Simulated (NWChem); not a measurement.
```tsv
	SMILES	formula	geometry optimised at
A	CO[Si@H](N)O	CH7NO2Si	PBE-D3(BJ)/def2-SVP
B	C([Si@H](F)Cl)N	CH5ClFNSi	B3LYP/6-31G* (spherical d)
C	PB	BPH4	PBE0/def2-SVP
D	N#CO[Si@H](N)F	CH3FN2OSi	PBE0/def2-SVP
```

Task: Rank by dipole moment, lowest first, as NWChem gives it at r2SCAN0/6-31G*. Flexible species stand in one conformer each, which need not be the lowest.

Result: C (0.93 D), A (1.20 D), B (1.81 D), D (6.61 D)
